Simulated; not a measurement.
C$_{3}$H$_{7}$Se, charge -1, singlet, geometry from GFN2-xTB (a state made from the parent by changing its charge) (a gas-phase anion, which may not be bound at this level); HF/STO-3G run with an electronic-structure code.

Input for the program:
Input:
```yaml
crystal:
  periodic: [false, false, false]
  atoms:
    - {symbol: C, position_ang: [-0.60067683, -1.59992998, 1.03991767]}
    - {symbol: C, position_ang: [0.33862796, -0.43063257, 0.81747139]}
    - {symbol: C, position_ang: [1.73280627, -0.89550214, 0.44438238]}
    - {symbol: Se, position_ang: [-0.38047980, 0.76682517, -0.58379443]}
    - {symbol: H, position_ang: [-0.23341993, -2.23811967, 1.84917560]}
    - {symbol: H, position_ang: [-0.67734157, -2.19179644, 0.12915845]}
    - {symbol: H, position_ang: [-1.59536674, -1.24037462, 1.29536292]}
    - {symbol: H, position_ang: [0.38319247, 0.18624640, 1.72176246]}
    - {symbol: H, position_ang: [2.15529599, -1.51701824, 1.23954418]}
    - {symbol: H, position_ang: [1.69574969, -1.47541176, -0.47648536]}
    - {symbol: H, position_ang: [2.38365884, -0.03919325, 0.27986375]}
basis:
  gaussian:
    orbitals: STO-3G
    nuclear_model: gaussian
hamiltonian:
  xc: hf
total_charge: -1
```

### Question
What does the program print? Leave out banner, timings and long lists.

### Answer

```
Functional definition: HF
493 factors; integrals over basis functions are off by at most 2.8e-5 eV
mean field evaluation 1: about -67743.8813 eV, gradient 3.0e1 eV
mean field evaluation 2: about -67744.0858 eV, gradient 3.0e1 eV
mean field evaluation 4: about -67748.3434 eV, gradient 2.4e0 eV
mean field evaluation 8: about -67748.3795 eV, gradient 2.4e-2 eV
mean field -67748.37953093 eV, -2489.7070262608 hartree, gradient 4.2e-5 eV, S^2 0.000000; 0 other end points of the search recorded, 0 dependent functions left out
reference -67748.37953093 eV, -2489.7070262608 hartree; 30, 30 occupied and 10, 10 virtual orbitals, 493 factors
Total energy: -67748.37953093 eV, -2489.7070262608 hartree
```
